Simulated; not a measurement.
A structure relaxed at r2SCAN-D4/def2-SVP, charge 0, singlet:

```csv
atom,x (Å),y (Å),z (Å)
Ru1,-0.0793,0.4992,-0.1044
C2,-0.2980,1.7460,-1.8749
C3,-0.2795,0.3648,-2.2688
C4,0.9846,-0.1909,-1.8741
C5,1.7475,0.8453,-1.2356
C6,0.9545,2.0429,-1.2366
H7,-1.1154,2.4491,-2.0405
H8,-1.0799,-0.1660,-2.7862
H9,1.3123,-1.2186,-2.0394
H10,2.7561,0.7425,-0.8327
H11,1.2551,3.0110,-0.8332
C12,-0.3818,-1.1152,1.3181
Si13,0.2665,-2.8212,0.9419
C14,0.3423,-0.0357,1.9527
C15,-0.4788,1.1399,1.9404
C16,-1.7182,0.8076,1.2990
C17,-1.6615,-0.5732,0.9158
H18,-0.3715,-3.3315,-0.3095
H19,-0.0280,-3.7989,2.0382
H20,1.7488,-2.7663,0.7612
H21,1.3467,-0.1041,2.3736
H22,-0.2100,2.1137,2.3511
H23,-2.5582,1.4837,1.1362
H24,-2.4544,-1.1243,0.4076
```

Q: Give its formula, name or SMILES.

A: RuCp(C5H4SiH3) (C₁₀H₁₂RuSi).

Q: Summarise the bond lengths by kind (pairs closer than 1.2 times the sum of covalent radii, bridged metal pairs left out).

A: 10 × C–C 1.43 to 1.45 Å; 10 × C–Ru 2.17 to 2.18 Å; 1 × C–Si 1.86 Å; 9 × C–H 1.09 Å; 3 × H–Si 1.49 to 1.50 Å. The metal has 10 neighbours: C 2.18 Å, C 2.18 Å, C 2.18 Å, C 2.18 Å, C 2.18 Å, C 2.17 Å, C 2.17 Å, C 2.18 Å, C 2.18 Å, C 2.17 Å.

In the def2 sets Ru takes a core potential; there is no spin–orbit coupling.

The r2SCAN-D4/def2-SVP relaxation behind this (24 atoms in its input) needed 53 s (wall time) on one NVIDIA H100 GPU, with 2 threads of AMD EPYC 7R13. The command was `dft run in.yaml --threads 2 --pin off --events-out ev --progress --plain --max-ram 32768MiB --backend cuda --devices 0, --max-vram 18GiB`. The host and GPU were shared with other jobs. The program was a development build.
